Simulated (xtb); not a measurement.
Intended: O2Ti, charge +1, doublet, at a GFN2-xTB geometry (such geometries of metal compounds can be far from the true shape) (the multiplicity is a formal guess), atoms displaced at random by about 0.06 Å a coordinate, GFN2-xTB run with xtb.

The xtb input:
```
$ xtb mol.xyz --gfn 2 --chrg 1 --uhf 1 --hess --json

# file mol.xyz
3

Ti     0.22044060     0.10026060     0.34565364
O      0.52619662    -0.04996230    -1.30381914
O     -1.36907150    -0.19001826     0.24006988
```

The log (banner, timings and long lists left out):

```
   ID    Z sym.   atoms
    1   22 Ti     1
    2    8 O      2, 3

           -------------------------------------------------
          |                Calculation Setup                |
           -------------------------------------------------

           -------------------------------------------------
          |                 G F N 2 - x T B                 |
           -------------------------------------------------

          ...................................................
          :                      SETUP                      :
          :.................................................:
          :  # basis functions                  18          :
          :  # atomic orbitals                  17          :
          :  # shells                            7          :
          :  # electrons                        15          :
          :  max. iterations                   250          :
          :  Hamiltonian                  GFN2-xTB          :
          :  restarted?                      false          :
          :  GBSA solvation                  false          :
          :  PC potential                    false          :
          :  electronic temp.          300.0000000     K    :
          :  accuracy                    1.0000000          :
          :  -> integral cutoff          0.2500000E+02      :
          :  -> integral neglect         0.1000000E-07      :
          :  -> SCF convergence          0.1000000E-05 Eh   :
          :  -> wf. convergence          0.1000000E-03 e    :
          :  Broyden damping             0.4000000          :
          :  net charge                          1          :
          :  unpaired electrons                  1          :
          ...................................................

 iter      E             dE          RMSdq      gap      omega  full diag
   1     -9.0436082 -0.904361E+01  0.226E+01    1.65       0.0  T
   2     -9.0873893 -0.437811E-01  0.110E+01    3.05       1.0  T
   3     -9.0660985  0.212908E-01  0.776E+00    1.40       1.0  T
   4     -9.0948759 -0.287774E-01  0.321E+00    2.09       1.0  T
   5     -9.0788774  0.159985E-01  0.380E+00    2.13       1.0  T
   6     -9.1172938 -0.384165E-01  0.614E-01    2.14       1.0  T
   7     -9.1173415 -0.476543E-04  0.147E-01    2.15       1.0  T
   8     -9.1173453 -0.384571E-05  0.617E-02    2.16       1.0  T
   9     -9.1173482 -0.286196E-05  0.180E-02    2.16       3.2  T
[...]
         :: total energy              -9.071353780280 Eh    ::
[...]

    mode    ω/cm⁻¹     T·S(HO)/kcal·mol⁻¹    T·S(FR)/kcal·mol⁻¹   T·S(vib)
   ------------------------------------------------------------------------
       1    141.60    -0.82949 ( 98.47%)    -0.74743 (  1.53%)    -0.82823
   ------------------------------------------------------------------------

   temp. (K)  partition function   enthalpy   heat capacity  entropy
                                   cal/mol     cal/K/mol   cal/K/mol   J/K/mol
 298.15  VIB   2.13                  530.083      3.338      3.281
         ROT  0.109E+05              888.752      2.981     21.449
         INT  0.232E+05             1418.836      6.319     24.729
         TR   0.691E+27             1481.254      4.968     39.030
         TOT                        2900.0895    11.2875    63.7595   266.7699

       T/K    H(0)-H(T)+PV         H(T)/Eh          T*S/Eh         G(T)/Eh
   ------------------------------------------------------------------------
    298.15    0.462159E-02    0.843090E-02    0.302942E-01   -0.218633E-01
   ------------------------------------------------------------------------

         :::::::::::::::::::::::::::::::::::::::::::::::::::::
         ::                  THERMODYNAMIC                  ::
         :::::::::::::::::::::::::::::::::::::::::::::::::::::
         :: total free energy          -9.093217086052 Eh   ::
         ::.................................................::
         :: total energy               -9.071353780163 Eh   ::
         :: zero point energy           0.003809317160 Eh   ::
         :: G(RRHO) w/o ZPVE           -0.025672623049 Eh   ::
         :: G(RRHO) contrib.           -0.021863305889 Eh   ::
         :::::::::::::::::::::::::::::::::::::::::::::::::::::

           -------------------------------------------------
          | TOTAL ENERGY               -9.071353780163 Eh   |
          | TOTAL ENTHALPY             -9.062922876157 Eh   |
          | TOTAL FREE ENERGY          -9.093217086052 Eh   |
          | GRADIENT NORM               0.034020725660 Eh/α |
          | HOMO-LUMO GAP               2.159116857006 eV   |
           -------------------------------------------------
########################################################################
[WARNING] Runtime exception occurred
-1- hessian_numhess: Hessian on incompletely optimized geometry!
########################################################################

normal termination of xtb
```

Problem. Diagnose this run.

Solution. --hess was run on a geometry that wasn't optimised. The run ends without an error, but with the wrong result: -9.07135 Eh against -9.07239 Eh for the correct input (0.65 kcal/mol). Signs: gap 2.16 eV in place of 2.12 eV; gradient norm 0.034 Eh/bohr in place of 0.000 Eh/bohr. Mend: use --ohess.
```diff
-$ xtb mol.xyz --gfn 2 --chrg 1 --uhf 1 --hess --json
+$ xtb mol.xyz --gfn 2 --chrg 1 --uhf 1 --ohess --json
```
